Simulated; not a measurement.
Consider the silylene formation by 1,1-elimination: `N#CN[SiH2]O` → `N#CN` + `O[SiH]`.

Gas-phase electronic energies from the program, PBE0-D4/def2-TZVP geometries. CCSD(T)/CBS is the MP2 limit (def2-TZVPP, def2-QZVPP) plus CCSD(T) − MP2 in def2-TZVPP, frozen cores. This one scheme is used for every species. DFT in def2-TZVPP. HSE06 is defined as in plane-wave codes. Each species was taken in one conformer, which may not be the lowest.

`N#CN[SiH2]O`:

Cartesian coordinates in Å:
```
N -0.059 -2.457 1.430
C 0.383 -1.581 0.821
N 0.847 -0.563 0.100
Si -0.194 0.585 -0.716
O -0.743 1.788 0.243
H 1.833 -0.377 0.219
H 0.667 1.234 -1.722
H -1.303 -0.227 -1.258
H -1.431 1.597 0.883
```

`N#CN`:

```xyz
5

N    -0.050    1.903    0.051
C     0.016    0.751    0.065
N     0.130   -0.578    0.128
H    -0.705   -1.069    0.408
H     0.608   -1.006   -0.651
```

`O[SiH]`:

Z-matrix (Å, degrees):
```
O
Si 1 1.657
H 1 0.961 2 114.2
H 2 1.532 1 94.4 3 180.0
```

(1) Is it downhill or uphill in electronic energy at CCSD(T)/CBS, and by how much? (Estimate.)

(2) What do these levels give: PBE-D4, r2SCAN-D4, PBE0-D4, BHLYP-D4, CAM-B3LYP-D4, ωB97X-V, B2PLYP, BLYP, PBE0, HSE06, BHLYP, CCSD/def2-SVP? (Estimate.)

(3) What do rigid-rotor, harmonic-oscillator terms from PBE0-D4/def2-TZVP frequencies (298.15 K, 1 bar) make of the CCSD(T)/CBS value? (An estimate is asked.)

Largest T1 diagnostic among the species: 0.016.

Results:

(1) Computed: Uphill: ΔE = +2.67 eV.

(2) The program gave: PBE-D4 2.52, r2SCAN-D4 2.79, PBE0-D4 2.69, BHLYP-D4 2.77, CAM-B3LYP-D4 2.69, ωB97X-V 2.73, B2PLYP 2.60, BLYP 2.25, PBE0 2.62, HSE06 2.62, BHLYP 2.67, CCSD/def2-SVP 2.43 eV.

(3) The calculation gave: ΔZPE = -0.04 eV, ΔH = +2.66 eV, ΔS = 155 J/(mol·K), ΔG = +2.18 eV.

From BLYP to BHLYP (50 % exact exchange), in def2-TZVPP and without D4, ΔE moves by +0.42 eV. Leaving LDA and LC-ωPBE aside and taking each functional with its dispersion term where it has one, the values, not all of them listed here, spread over 0.44 eV, from BLYP-D4 to r2SCAN0-D4. LDA lies +0.35 eV from PBE without D4.

Wall times of runs on species here (4 to 9 atoms): CCSD(T)/def2-SVP single point (3 runs), 0.2 to 2.1 s each on 2 to 4 threads; PBE0-D4/def2-TZVPP single point (3 runs), 0.3 to 1.4 s each on 2 to 4 threads; B3LYP-D4/def2-TZVPP single point (3 runs), 0.4 to 2.2 s each on 2 to 4 threads; r2SCAN-D4/def2-TZVPP single point (3 runs), 0.8 to 2 s each on 2 to 4 threads; PBE0-D4/def2-TZVP relaxation (3 runs), 2.1 to 19 s each on 2 to 4 threads; CCSD(T)/def2-QZVPP single point (2 runs), 8.5 to 25 s each on 4 threads. They ran on various AMD EPYC and Arm Neoverse processors. The hosts were shared, so the times are rough. The program was a development build.
